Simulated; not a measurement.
A set of 12 reactions (carbene extrusion), with CCSD(T)/CBS values in kJ/mol:

```csv
reaction,ΔE
`[CH3][Ge]([SH])([Cl])[Cl]` → `[CH2]` (triplet) + `[SH][GeH]([Cl])[Cl]`,488.2
`C/C=C\C[SiH3]` → `C=CC[SiH3]` + `[CH2]` (triplet),442.8
`C[Si](O)(O)[SiH3]` → `[CH2]` (triplet) + `O[SiH](O)[SiH3]`,481.3
`[CH3][GeH]([NH2])[F]` → `[CH2]` (triplet) + `[NH2][GeH2][F]`,480.5
`NC[SiH](N)O` → `[CH2]` (triplet) + `N[SiH](N)O`,318.1
`FCCBS` → `[CH]F` + `CBS`,366.6
`C[S][Mg][SH]` → `[CH2]` (triplet) + `[SH][Mg][SH]`,403.4
`BBC(F)C=C` → `BBC=C` + `[CH]F`,356.5
`C[O][Ga]([OH])[SH]` → `[CH2]` (triplet) + `[OH][Ga]([OH])[SH]`,374.3
`[CH3][GeH]1[CH2][O][AlH]1` → `[CH2]1[O][AlH][GeH2]1` + `[CH2]` (triplet),462.9
`CC1[SiH2]S1` → `C1[SiH2]S1` + `[CH2]` (triplet),440.6
`C[O][Au]` → `[CH2]` (triplet) + `[OH][Au]`,377.3
```

Program: an electronic-structure code. Geometries: PBE0-D4/def2-TZVP. ΔE: electronic, gas phase. CBS: MP2 limit from def2 TZ/QZ plus the TZ coupled-cluster correction, frozen cores. This one scheme is used for every species. Functionals use def2-TZVPP. B3LYP here is the variant with VWN-RPA as its local correlation; programs differ in this. Triplets are unrestricted, without spin–orbit coupling. def2 core potentials past Kr. For Au, Ga, Ge, Mg outer-core shells are correlated without core-valence functions, which leaves a few kJ/mol of doubt a bond. Scalar relativity is left out up to krypton. One conformer a species, not always the lowest.

(1) Give the mean, mean absolute and largest difference (level minus CCSD(T)/CBS, kJ/mol) for: r2SCAN-D4, B3LYP-D4, ωB97X-V, ωB97M-V, B2PLYP, PBE, r2SCAN, B3LYP, HF/def2-TZVPP, SCS-MP2/def2-TZVPP, CCSD/def2-TZVPP, HF/CBS(def2), MP2/CBS(def2), CCSD/CBS(def2). (Estimate.)

The largest T1 diagnostic in the set is 0.033, for `C[O][Au]` (customary mark 0.02).

CCSD(T)/CBS is a level of theory with its own doubt, and the functionals carry their triple-zeta basis error, so these figures describe this set and don't rank the functionals.

Results:

(1) Computed: 
```tsv
level	mean	mean absolute	largest
r2SCAN-D4	-13.9	21.5	27.2
B3LYP-D4	-5.1	5.6	-11.2
ωB97X-V	9.7	9.7	16.5
ωB97M-V	1.6	2.1	6.3
B2PLYP	-8.4	8.4	-12.1
PBE	2.9	5.4	13.5
r2SCAN	-15.9	22.7	-26.3
B3LYP	-16.2	16.2	-23.1
HF/def2-TZVPP	-133.0	133.0	-155.0
SCS-MP2/def2-TZVPP	2.3	2.6	4.4
CCSD/def2-TZVPP	-20.2	20.2	-25.5
HF/CBS(def2)	-133.5	133.5	-156.0
MP2/CBS(def2)	15.2	15.2	29.5
CCSD/CBS(def2)	-10.4	10.4	-12.4
```

Wall-clock times of runs on species here (3 to 15 atoms): PBE0-D4/def2-TZVPP single point (26 runs), 0.5 to 6.5 s each on 2 to 4 threads, plus one NVIDIA H100 GPU for one of the runs; B97M-V/def2-TZVPP single point (17 runs), 1.1 to 15 s each on 2 to 4 threads; wB97M-V/def2-TZVPP single point (26 runs), 1.6 to 19 s each on 2 to 4 threads, plus one NVIDIA H100 GPU for one of the runs; PBE0-D4/def2-TZVP vibrational analysis (17 runs), 1.9 s to 4.7 min each on 2 to 4 threads, plus one NVIDIA H100 GPU for 2 of the runs. They ran on various AMD EPYC, Arm Neoverse and Intel Xeon processors (where recorded). Some hosts and some GPUs were shared with other jobs. The program was a development build.
